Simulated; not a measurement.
CH7GaOSi. Total charge 0; spin multiplicity 1. The bonds changed during the relaxation, so this is another structure than the one it started from.

```xyz
11

C     0.420    0.163    1.378
Si   -1.165    0.175    0.397
Ga    0.224   -1.426   -2.706
O     1.246   -0.183   -1.843
H     0.469   -0.714    2.028
H     0.495    1.055    2.003
H     1.263    0.140    0.685
H    -1.287    1.380   -0.464
H    -2.356    0.124    1.292
H    -1.252   -1.028   -0.491
H     1.942    0.313   -2.278
```

(1) What are the harmonic wavenumbers in cm⁻¹ at PBE0-D4/def2-TZVP (finite differences of forces, unscaled)? (An estimate is asked.)

(2) Is this a minimum?

(3) Give the ideal-gas thermochemistry at 298.15 K and 1 bar (rigid rotor, harmonic oscillator; point group C1, symmetry number 1).

(4) And at 400, 500, 600, 800 and 1000 K?

(5) Rotational constants (cm⁻¹)?

Results:

(1) The calculation gave: 28, 55, 70, 112, 126, 164, 243, 511, 517, 533, 614, 713, 878, 884, 933, 946, 960, 1268, 1446, 1462, 2146, 2204, 2230, 3054, 3139, 3153, 3899.

(2) Yes, all 27 modes are real.

(3) Zero-point energy 193.1 kJ/mol; H(298) − E = 219.3 kJ/mol; entropy 407.2 J/(mol·K), of which translation 169.8, rotation 117.8, vibration 119.5; G(298) − E = 97.9 kJ/mol. Modes under 100 cm⁻¹ are hindered rotations or soft bends, so the harmonic entropy is rough.

(4) 
| T (K) | H − E (kJ/mol) | S (J/mol/K) | G − E (kJ/mol) |
| --- | --- | --- | --- |
| 400 | 232.9 | 446.2 | 54.4 |
| 500 | 247.9 | 479.7 | 8.0 |
| 600 | 264.3 | 509.6 | -41.5 |
| 800 | 300.2 | 561.1 | -148.7 |
| 1000 | 339.4 | 604.8 | -265.4 |

(5) 0.2119, 0.03808, 0.0342.

Wall-clock times of runs on this molecule (11 atoms): PBE0-D4/def2-TZVP vibrational analysis, 2.6 min; PBE0-D4/def2-TZVP relaxation, 3.3 min. They ran on 4 threads of Arm Neoverse V1. The hosts were shared, so the times are rough. The program was a development build.
